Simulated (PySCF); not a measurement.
Field gradients from PBE0/pcSseg-1 densities (PySCF, non-relativistic) at GFN2-xTB geometries, isolated species, one conformer each; χzz is the principal value of largest magnitude, with Q(14N) = 0.02044 b, Q(17O) = −0.0256 b. GFN2-xTB bond lengths can be off by several hundredths of an ångström, more for odd bonds, and the gradients follow them. The small basis limits the accuracy of the gradients.

Task: These 14N couplings (χzz in MHz, η) are listed in rising order: (-6.771, 0.33); (-6.226, 0.05); (-5.060, 0.44); (-4.591, 0.51); (-4.307, 0.32); (-2.344, 0.50). Assign them to: N4 (pyridine-type nitrogen) in `[CH2:1]=[CH:2][c:3]1[n:4][nH:5][n:6][c:7]1[C:8]([CH3:9])=[O:10]`; the tertiary amine nitrogen of `CN(C)CPC(C)(C)C`; N5 (pyridine-type nitrogen) in `[CH2:1]=[CH:2][c:3]1[cH:4][n:5][n:6][c:7]([O:8][CH3:9])[n:10]1`; N4 (pyrrole-type nitrogen) in `[CH:1]#[C:2][CH2:3][n:4]1[n:5][cH:6][c:7]([O:8][CH3:9])[n:10]1`; N3 (pyrrole-type nitrogen) in `[CH2:1]=[CH:2][n:3]1[cH:4][c:5]([C:6]([CH3:7])=[O:8])[n:9][n:10]1`; N6 (two-coordinate ring nitrogen) in `[CH3:1][C@@H:2]([SH:3])[c:4]1[cH:5][n-:6][n:7][c:8]1[F:9]`.

Result: -6.771 MHz, η 0.33: N5 (pyridine-type nitrogen) in `[CH2:1]=[CH:2][c:3]1[cH:4][n:5][n:6][c:7]([O:8][CH3:9])[n:10]1`; -6.226 MHz, η 0.05: the tertiary amine nitrogen of `CN(C)CPC(C)(C)C`; -5.060 MHz, η 0.44: N4 (pyridine-type nitrogen) in `[CH2:1]=[CH:2][c:3]1[n:4][nH:5][n:6][c:7]1[C:8]([CH3:9])=[O:10]`; -4.591 MHz, η 0.51: N6 (two-coordinate ring nitrogen) in `[CH3:1][C@@H:2]([SH:3])[c:4]1[cH:5][n-:6][n:7][c:8]1[F:9]`; -4.307 MHz, η 0.32: N4 (pyrrole-type nitrogen) in `[CH:1]#[C:2][CH2:3][n:4]1[n:5][cH:6][c:7]([O:8][CH3:9])[n:10]1`; -2.344 MHz, η 0.50: N3 (pyrrole-type nitrogen) in `[CH2:1]=[CH:2][n:3]1[cH:4][c:5]([C:6]([CH3:7])=[O:8])[n:9][n:10]1`.

Task: These 17O couplings (χzz in MHz, η) are listed in rising order: (-11.51, 0.78); (-11.03, 0.51); (12.02, 0.41). Assign them to: the aryl ether oxygen of `C#CCn1ncc(OC)n1`; the ketone oxygen of `C=Cc1n[nH]nc1C(C)=O`; the aryl ether oxygen of `C=Cc1cnnc(OC)n1`.

Result: -11.51 MHz, η 0.78: the aryl ether oxygen of `C#CCn1ncc(OC)n1`; -11.03 MHz, η 0.51: the aryl ether oxygen of `C=Cc1cnnc(OC)n1`; 12.02 MHz, η 0.41: the ketone oxygen of `C=Cc1n[nH]nc1C(C)=O`.

All sites together:

| nucleus | site | Vzz (au) | η | χzz (MHz) |
| --- | --- | --- | --- | --- |
| 14N | N4 (pyridine-type nitrogen) in [CH2:1]=[CH:2][c:3]1[n:4][nH:5][n:6][c:7]1[C:8]([CH3:9])=[O:10] | -1.054 | 0.44 | -5.060 |
| 14N | the tertiary amine nitrogen of CN(C)CPC(C)(C)C | -1.296 | 0.05 | -6.226 |
| 14N | N5 (pyridine-type nitrogen) in [CH2:1]=[CH:2][c:3]1[cH:4][n:5][n:6][c:7]([O:8][CH3:9])[n:10]1 | -1.410 | 0.33 | -6.771 |
| 14N | N4 (pyrrole-type nitrogen) in [CH:1]#[C:2][CH2:3][n:4]1[n:5][cH:6][c:7]([O:8][CH3:9])[n:10]1 | -0.897 | 0.32 | -4.307 |
| 14N | N3 (pyrrole-type nitrogen) in [CH2:1]=[CH:2][n:3]1[cH:4][c:5]([C:6]([CH3:7])=[O:8])[n:9][n:10]1 | -0.488 | 0.50 | -2.344 |
| 14N | N6 (two-coordinate ring nitrogen) in [CH3:1][C@@H:2]([SH:3])[c:4]1[cH:5][n-:6][n:7][c:8]1[F:9] | -0.956 | 0.51 | -4.591 |
| 17O | the aryl ether oxygen of C#CCn1ncc(OC)n1 | 1.913 | 0.78 | -11.51 |
| 17O | the ketone oxygen of C=Cc1n[nH]nc1C(C)=O | -1.999 | 0.41 | 12.02 |
| 17O | the aryl ether oxygen of C=Cc1cnnc(OC)n1 | 1.834 | 0.51 | -11.03 |

Run times: 6 timed runs behind this (PBE0/pcSseg-1 NMR shielding; inputs of 15 to 27 atoms) needed 32 to 95 s of wall time each (median 63 s), on one thread of Arm Neoverse N1 or Arm Neoverse V1 (where recorded). Some hosts were shared with other jobs, which can slow a run.
